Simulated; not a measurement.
All-electron atom: Cf+ in [Rn] 5f10 7s1 (the NIST ground configuration). Calculated with a radial shooting solver on a logarithmic mesh with Libxc functionals: scalar-relativistic Kohn-Sham, r2SCAN, spin-unpolarised, spherical densities, finite nucleus; meta-GGA in the generalised Kohn-Sham scheme; Fermi nuclear charge, rms radius 5.84 fm (estimated from 0.836 A^(1/3) + 0.57 fm).

Local quantities along the radius. ELF = 1/(1 + alpha^2) is the electron localisation function; alpha = (tau - tau_W)/tau_unif compares the Pauli kinetic energy density with that of the uniform gas. tau is taken from the large components.

```
   r/bohr * ELF (the largest magnitude, 1, reaches the edge; | marks zero)
0.0005125 |                                                      *
0.0006014 |                                                      *
0.0007057 |                                                      *
0.0008282 |                                                      *
0.0009719 |                                                      *
 0.001141 |                                                      *
 0.001328 |                                                      *
 0.001558 |                                                      *
 0.001828 |                                                      *
 0.002146 |                                                      *
 0.002518 |                                                      *
 0.002955 |                                                      *
 0.003468 |                                                      *
 0.004069 |                                                      *
 0.004775 |                                                     *
 0.005604 |                                                     *
 0.006524 |                                                    *
 0.007656 |                                                  *
 0.008984 |                                              *
  0.01054 |                                       *
  0.01237 |                             *
  0.01452 |                     *
  0.01704 |                  *
  0.01999 |                   *
  0.02346 |                         *
  0.02754 |                                 *
  0.03231 |                                       *
  0.03762 |                                        *
  0.04415 |                                     *
   0.0518 |                              *
  0.06079 |                     *
  0.07134 |                  *
  0.08372 |                         *
  0.09825 |                                  *
   0.1153 |                                      *
   0.1353 |                                 *
   0.1588 |                      *
   0.1848 |                *
   0.2169 |                        *
   0.2545 |                                   *
   0.2987 |                                      *
   0.3505 |                                 *
   0.4114 |                    *
   0.4827 |                *
   0.5665 |                          *
   0.6648 |                                  *
   0.7801 |                                *
   0.9155 |                         *
    1.066 |                      *
    1.251 |                        *
    1.468 |                            *
    1.722 |                           *
    2.021 |                     *
    2.372 |            *
    2.784 |     *
    3.267 |   *
    3.833 |     *
    4.498 |             *
    5.237 |                      *
    6.146 |                          *
    7.212 |                     *
    8.463 |          *
    9.932 |  *
```

On this mesh the ELF has minima near r = 0.017, 0.071, 0.18, 0.48, 1.1, 3.3 bohr, which separate the shells, and maxima near 0.038 (0.75), 0.12 (0.70), 0.30 (0.71), 0.66 (0.64), 1.5 (0.52), 6.1 (0.49).

Run time: the calculation behind this took 0.24 s on one thread (processor not recorded).
